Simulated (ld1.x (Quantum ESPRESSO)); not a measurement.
**Building the ultrasoft potential for lead (LDA (PZ), scalar-relativistic).**

ld1.x (Quantum ESPRESSO) 7.5 input, shortened:

```
&input
   title='Pb', zed=82., rel=1, dft='PZ', iswitch=3,
   config='[Xe] 4f14 5d10 6s2 6p2'
 /
 &inputp
   pseudotype=3, tm=.true., lloc=-1, rcloc=2.20,
   nlcc=.true., new_core_ps=.true.,
   which_augfun='PSQ', rmatch_augfun_nc=.true.
 /
6
6S  1  0   2.00   0.00  1.20  1.65  0.0
6S  1  0   0.00   1.45  1.20  1.65  0.0
6P  2  1   2.00   0.00  2.30  2.55  0.0
6P  2  1   0.00   0.10  2.30  2.55  0.0
5D  3  2  10.00   0.00  2.05  2.25  0.0
5D  3  2   0.00  -1.00  2.05  2.25  0.0
 &test
   configts(1)='5d10 6s2 6p2'
 /
```

All-electron outer shells of the reference configuration (LDA (PZ), scalar-relativistic, ld1.x):

```csv
shell,level (eV),outermost node (bohr),outermost maximum (bohr)
4f,-133.26,–,0.35
5p,-85.96,0.49,0.88
5d,-21.29,0.52,1.07
6s,-12.32,1.01,1.95
6p,-3.71,1.18,2.63
```

**Question.** Does this generation succeed?

**Answer.** No. ld1.x (Quantum ESPRESSO) 7.5 stopped with "chargeps: negative rho": the pseudo-density turned negative during the self-consistent test, most likely because a state had been found with a wrong node count and its wave set to zero before. Before that it printed "Warning: n=1, l=0 expected 0 nodes, found 1".

The run behind this lasted 0.57 s of wall time on one thread (processor not recorded).
